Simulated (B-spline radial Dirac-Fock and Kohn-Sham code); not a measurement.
Lr⁷⁰⁺: eigenvalues, ΔSCF and the reference

System: lawrencium as Lr⁷⁰⁺ in the configuration 1s2 2s2 2p6 3s2 3p6 3d10 4s2 4p3.

The density-functional columns are spherical, spin-unpolarised Dirac-Kohn-Sham results without Breit or QED terms: −ε is minus the orbital energy of the initial state and ΔSCF the difference of two total energies. The reference in the last column comes from ΔSCF Dirac-Fock with Breit, self-energy and vacuum polarisation, finite nucleus, configuration average. All numbers are from a radial finite-basis atomic code, in eV; a selection of levels is shown. The Kohn-Sham columns are given as differences from the reference. For the 1s level of heavy atoms much of the gap between ΔSCF and the reference is the Breit and QED part, -1105.5 eV here; for other levels the error of the functional can be larger.

```
level  LDA −ε − DF  LDA ΔSCF − DF  Dirac-Fock
   1s       +130.7        +1119.5    157722.3
   2s       -218.1          +12.1     34783.5
2p3/2       -191.6          +29.0     27040.7
   3s       -151.7          -58.4     12387.6
3p3/2       -118.4          -32.4     10271.4
3d3/2        -86.9          +13.2      9643.6
3d5/2        -92.2           +3.7      9326.1
   4s        -34.6          +13.2      6026.2
   4p        -30.9          +14.5      5448.3
```

Values without a named source are computed, but for edge energies of neutral atoms, which are taken from tables.
